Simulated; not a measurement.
The numbers below are computed, except where a source is named.
Species: I. Configuration: [Kr] 4d9 5s2 5p5 4f1 (not the ground configuration). Level of theory: scalar-relativistic Kohn-Sham, SOGGA, spin-unpolarised, spherical densities, finite nucleus; Fermi nuclear charge, rms radius 4.75 fm (a radial shooting solver on a logarithmic mesh with Libxc functionals).

Radial electron density D(r) = 4 pi r^2 rho(r):

r (bohr)  D(r) (e/bohr)
0.005385          27.31
0.007656          41.11
0.0108            55.74
0.01523           66.60
0.02166           68.20
0.03056           61.98
0.04345           61.84
0.06129           77.83
0.08714           88.97
0.1229            72.56
0.1734            64.02
0.2465            74.77
0.3478            49.43
0.4945            24.34
0.6975            27.74
0.9918            16.70
1.399             6.935
1.973             4.582
2.806             1.868
3.958            0.3018
5.628           0.01835
7.939           0.01408
11.29           0.04092
15.92           0.07433
22.46           0.04384
31.94          0.002961

D(r) has 5 maxima, at r = 0.0191, 0.0844, 0.243, 0.686, 17.5 bohr, and minima at 0.0370, 0.159, 0.511, 6.60 bohr, inside which lie 1.98, 11.12, 28.97, 52.01 electrons.

The calculation behind this took 0.27 s of wall time on one thread (processor not recorded).
